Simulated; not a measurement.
InEt3 adduct: PBE0-D4/def2-SVP single points on relaxed structures, gas phase. Core potentials for In, no spin–orbit coupling. Binding counts from free atoms in the multiplicity of their measured ground term, without zero-point energy. The structures are stationary points that may keep the symmetry of their start.

```csv
species,atoms,state,geometry,HOMO (eV),LUMO (eV),gap (eV),binding per atom (eV),point group (within 0.1 Å)
In(H2S)Et3 (C6H17InS),25,singlet,r2SCAN-D4/def2-SVP,-6.10,0.06,6.16,3.74,–
In(PH3)Et3 (C6H18InP),26,singlet,r2SCAN-D4/def2-SVP,-6.07,0.22,6.29,3.69,–
In(AsMe3)Et3 (C9H24AsIn),35,singlet,r2SCAN-D4/def2-SVP,-5.90,0.69,6.59,3.85,C3
```

The gap (eV) runs from 6.16 (In(H2S)Et3) to 6.59 (In(AsMe3)Et3).

Timing: 11 of the runs behind this (inputs of 25 to 35 atoms) took 6 s to 3.2 min of wall time each (median 35 s), on 4 threads of AMD EPYC 7R43 or Arm Neoverse V2. The hosts were shared with other jobs. The program was a development build.
